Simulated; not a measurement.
Compare A (`C=C(C)I`) with its isomer B (`C/C=C/I`).

Calculated with an electronic-structure code (gas phase, PBE0-D4/def2-TZVP geometries, no zero-point term in ΔE). CCSD(T)/CBS is the MP2 limit (def2-TZVPP, def2-QZVPP) plus CCSD(T) − MP2 in def2-TZVPP, frozen cores. Functionals use def2-TZVPP. B3LYP here is the variant with VWN-RPA as its local correlation; programs differ in this. def2 core potentials past Kr. For I outer-core shells are correlated without core-valence functions, which leaves a few kJ/mol of doubt a bond.

Which is lower in electronic energy at CCSD(T)/CBS, and by how much? (Estimate.)

The program gave: A, by 5.9 kJ/mol.

Give E(B) − E(A) in kJ/mol with B3LYP, B3LYP-D4, MP2/def2-TZVPP, r2SCAN-D4, CCSD/def2-TZVPP, ωB97M-V, PBE-D4. (An estimate is asked.)

Computed: B3LYP 1.3, B3LYP-D4 4.7, MP2/def2-TZVPP 8.1, r2SCAN-D4 5.0, CCSD/def2-TZVPP 4.1, ωB97M-V 4.5, PBE-D4 4.4. None reverses the order clearly.

Largest T1 diagnostic: 0.010.

In def2-TZVPP, CCSD(T) changes the Hartree–Fock value by +5.7 kJ/mol (the triples alone add +1.1 kJ/mol) and MP2 changes it by +8.6 kJ/mol. The D4 term adds +3.5 kJ/mol with B3LYP and +1.7 kJ/mol with PBE0; it sums over pairs of atoms, weighted by their polarisabilities, and B3LYP, whose exchange is more repulsive, gets the larger term.

Wall times of runs on species here (9 atoms): PBE-D4/def2-TZVPP single point (2 runs), 2 to 2.1 s each; r2SCAN-D4/def2-TZVPP single point (2 runs), 4.1 s each; MP2/def2-QZVPP single point (2 runs), 16 s each; CCSD(T)/def2-TZVPP single point (2 runs), 1.9 to 2 min each. They ran on 4 threads of Arm Neoverse V1. The hosts were shared with other jobs. The program was a development build.
